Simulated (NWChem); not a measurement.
Molecule: C₂H₅NOSi; SMILES CC1=N[SiH2]O1

```xyz
10

C     -0.0131     2.1714    -0.0004
C      0.1100     0.6844     0.0006
N      1.1713    -0.0538     0.0005
Si     0.0155    -1.3945    -0.0003
O     -1.0833    -0.0490     0.0005
H     -0.5832     2.4980     0.8763
H      0.9784     2.6268     0.0092
H     -0.5650     2.4979    -0.8888
H     -0.0800    -2.2318    -1.2200
H     -0.0811    -2.2337     1.2181
```
Atoms are numbered in this order, from 1.

All runs: NWChem. Medium grid unless said otherwise, to which SCAN and Minnesota functionals are sensitive. The geometry was optimised at B3LYP/6-31G* (spherical d). Hybrids' shares of exact exchange are those that their runs print; pure functionals count as 0. The functionals differ in more than this share.

```
row                                    share of exact exchange  orbital gap (eV)
-------------------------------------  -----------------------  ----------------
PBE/def2-TZVP                                             0.00              4.92
LDA (Slater exchange, VWN5)/def2-TZVP                     0.00              4.82
B3LYP/def2-TZVP                                           0.20              6.86
PBE0/def2-TZVP                                            0.25              7.34
M06-2X/def2-TZVP                                          0.54          withheld
```

Question: Fit a straight line of the last column on the one before it, predict the withheld value, and compare with the run.

Answer: 
1. Means of the 4 shown rows: x = 0.113, y = 5.985. Slope Σ(x − x̄)(y − ȳ)/Σ(x − x̄)² = 0.5138/0.05188 = 9.904; intercept 4.871.
2. The shown rows scatter about the line by 0.036 (root mean square); the largest residual is -0.05, at LDA (Slater exchange, VWN5)/def2-TZVP.
3. At x = 0.54 (M06-2X/def2-TZVP; beyond the shown range) the line gives 10.22.
4. The run gives 9.59, -0.63 from the line, 17.6 times the scatter.
